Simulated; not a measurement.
Reactions of Cl$_{2}$FH$_{3}$Si$_{2}$, SMILES `F[SiH2][SiH](Cl)Cl`.

Isolated molecules relaxed with PBE0-D4/def2-TZVP; ΔE leaves out vibrations. CBS: MP2 limit from def2 TZ/QZ plus the TZ coupled-cluster correction, frozen cores. This one scheme is used for every species. DFT in def2-TZVPP. Each species was taken in one conformer, which may not be the lowest.

```csv
reaction,CCSD(T)/CBS(def2) (kJ/mol)
`F[SiH2][SiH](Cl)Cl` + `CC(F)F` → `CC(F)(F)[SiH2]F` + `Cl[SiH2]Cl`,21
`F[SiH2][SiH](Cl)Cl` + `CO[SiH](F)S` → `CO[SiH](F)S[SiH2]F` + `Cl[SiH2]Cl`,-86
`F[SiH2][SiH](Cl)Cl` + `C=CC` → `C=C(C)[SiH2]F` + `Cl[SiH2]Cl`,?
`F[SiH2][SiH](Cl)Cl` + CH₃OH → `CO[SiH](Cl)Cl` + `F[SiH3]`,?
`F[SiH2][SiH](Cl)Cl` + CH₃SH → `CS[SiH](Cl)Cl` + `F[SiH3]`,-80
`F[SiH2][SiH](Cl)Cl` + `F[SiH](F)S` → `F[SiH2]S[SiH](F)F` + `Cl[SiH2]Cl`,-82
`F[SiH2][SiH](Cl)Cl` + `C#CNC` → `C#CN(C)[SiH2]F` + `Cl[SiH2]Cl`,-86
```

Q: Fill in the missing values. (Best estimate.)

A: Computed: `F[SiH2][SiH](Cl)Cl` + `C=CC` → `C=C(C)[SiH2]F` + `Cl[SiH2]Cl`: -15.4 kJ/mol; `F[SiH2][SiH](Cl)Cl` + CH₃OH → `CO[SiH](Cl)Cl` + `F[SiH3]`: -129.1 kJ/mol.

Largest T1 diagnostic: 0.012, for `C#CN(C)[SiH2]F`.

Wall-clock times of runs on species here: PBE0-D4/def2-TZVP vibrational analysis (13 runs), 7.5 s to 8.4 min each. They ran on 2 to 4 threads of various Arm Neoverse and Intel Xeon processors (where recorded). Some shared hosts; development build.
